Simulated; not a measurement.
The numbers below are computed, except where a source is named.
Species: Hs XV. Configuration: [Xe] 4f14 5d9 5f14 6s2 6p1 (not the ground configuration).

Code: a radial shooting solver on a logarithmic mesh with Libxc functionals. Model: scalar-relativistic Kohn-Sham, PBE, spin-polarised, spherical densities, finite nucleus; open shells are filled with parallel spins first (spin-orbit coupling, left out, can overturn this in heavy ions); Fermi nuclear charge, rms radius 5.97 fm (estimated from 0.836 A^(1/3) + 0.57 fm).

Energy parts (eV):
part                       energy
total                 -1155378.90
kinetic                1484308.44
electron-nucleus      -3015352.22
Hartree                 392719.25
exchange-correlation    -17054.37

Orbitals (lengths in bohr, moments of r in powers of bohr; r(90%) holds 90 % of the orbital's charge):
| orbital | occ. | eigenvalue (eV) | r(90%) |
|---|---|---|---|
| 1s up | 1 | -174383.9 | 0.0199 |
| 1s down | 1 | -174383.7 | 0.0199 |
| 2s up | 1 | -35073.52 | 0.0696 |
| 2s down | 1 | -35073.15 | 0.0696 |
| 2p up | 3 | -27084.61 | 0.0717 |
| 2p down | 3 | -27084.23 | 0.0717 |
| 3s up | 1 | -9481.921 | 0.169 |
| 3s down | 1 | -9481.706 | 0.169 |
| 3p up | 3 | -7337.618 | 0.185 |
| 3p down | 3 | -7337.395 | 0.185 |
| 3d up | 5 | -5931.397 | 0.175 |
| 3d down | 5 | -5931.078 | 0.175 |
| 4s up | 1 | -2825.622 | 0.350 |
| 4s down | 1 | -2825.225 | 0.350 |
| 4p up | 3 | -2130.238 | 0.391 |
| 4p down | 3 | -2129.883 | 0.391 |
| 4d up | 5 | -1594.297 | 0.413 |
| 4d down | 5 | -1593.891 | 0.413 |
| 4f up | 7 | -1081.449 | 0.408 |
| 4f down | 7 | -1081.043 | 0.407 |
| 5s up | 1 | -884.3214 | 0.683 |
| 5s down | 1 | -883.1393 | 0.683 |
| 5p up | 3 | -654.4956 | 0.788 |
| 5p down | 3 | -653.2040 | 0.788 |
| 5d up | 5 | -461.4571 | 0.904 |
| 5d down | 4 | -460.1306 | 0.903 |
| 5f up | 7 | -281.2184 | 1.11 |
| 5f down | 7 | -279.8218 | 1.11 |
| 6s up | 1 | -333.9654 | 1.34 |
| 6s down | 1 | -332.3967 | 1.34 |
| 6p up | 1 | -264.6797 | 1.57 |
| 6p down | 0 | -263.0352 | 1.57 |

The highest occupied level is 6p up at -264.68 eV. Spin moment in Bohr magnetons: 2. The spin density at the nucleus is -74.42 e/bohr^3 (1s -12.89, 2s -18.14, 3s 11.62, 4s 19.80, 5s -41.23, 6s -33.59). Summed over all electrons, <r^2> = 22.02 bohr^2, which gives a Langevin (diamagnetic) susceptibility term of -17.4 x 10^-6 cm^3/mol. The density falls to 0.001 e/bohr^3 at r = 2.15 bohr.

Run time: the calculation behind this took 0.42 s (wall time) on one thread (processor not recorded).
